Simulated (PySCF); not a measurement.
Se(iPr)(OH) (C₃H₈OSe), SMILES CC(C)[Se]O. Atoms are numbered in the order given.

```xyz
13

Se     0.2581     0.4240     0.8030
C     -0.9645    -0.6092    -0.3335
C     -0.3354    -1.9386    -0.7149
C     -1.4056     0.2020    -1.5397
H     -1.8204    -0.7705     0.3469
H     -1.0117    -2.5139    -1.3686
H      0.6049    -1.7660    -1.2605
H     -0.1064    -2.5463     0.1718
H     -1.9035     1.1362    -1.2428
H     -2.1018    -0.3801    -2.1660
H     -0.5350     0.4562    -2.1650
O      1.6082     0.5783    -0.4036
H      1.4645     1.4161    -0.8611
```
Charge 0, spin multiplicity 1.

Coordinates come from a PBE0-D3(BJ)/def2-SVP optimisation. One conformer was computed; it need not be the lowest.

Calculation: PBE0/def2-TZVP run with PySCF.

ESP charges are fitted to the potential on shells at 1.4 to 2.0 van der Waals radii. Atomic charges (e):

| atom | IAO | meta-Löwdin | Löwdin | ESP fit |
|---|---|---|---|---|
| Se1 | ___ | 0.34 | 0.39 | -0.07 |
| C2 | -0.20 | -0.14 | -0.49 | 0.22 |
| C3 | -0.43 | -0.35 | -0.32 | -0.56 |
| C4 | -0.43 | -0.34 | -0.33 | -0.68 |
| H5 | ___ | 0.12 | 0.15 | 0.13 |
| H6 | 0.14 | 0.11 | 0.12 | 0.15 |
| H7 | 0.15 | 0.12 | 0.13 | 0.19 |
| H8 | 0.15 | 0.12 | 0.13 | 0.14 |
| H9 | 0.15 | 0.12 | 0.12 | 0.15 |
| H10 | 0.14 | 0.12 | 0.13 | 0.20 |
| H11 | 0.14 | 0.11 | 0.12 | 0.19 |
| O12 | -0.70 | -0.66 | -0.29 | -0.45 |
| H13 | ___ | 0.34 | 0.15 | 0.38 |

Q: Complete the blanks. (The exact figures need the calculation; the answer reports its results.)

A: 
- Se1, IAO: 0.37
- H5, IAO: 0.15
- H13, IAO: 0.37

Q: Give the Mayer and Wiberg (Löwdin basis) orders of the bonds. (Estimate from the structure and the level; the computed values follow.)

A: 
| bond | Mayer | Wiberg |
|---|---|---|
| Se1–C2 | 1.02 | 1.34 |
| C2–C3 | 0.99 | 1.28 |
| C2–C4 | 0.98 | 1.28 |
| C2–H5 | 0.93 | 0.81 |
| C3–H6 | 0.96 | 0.89 |
| C3–H7 | 0.96 | 0.89 |
| C3–H8 | 0.97 | 0.90 |
| C4–H9 | 0.97 | 0.90 |
| C4–H10 | 0.96 | 0.89 |
| C4–H11 | 0.97 | 0.90 |
| Se1–O12 | 0.98 | 1.48 |
| O12–H13 | 0.89 | 1.07 |
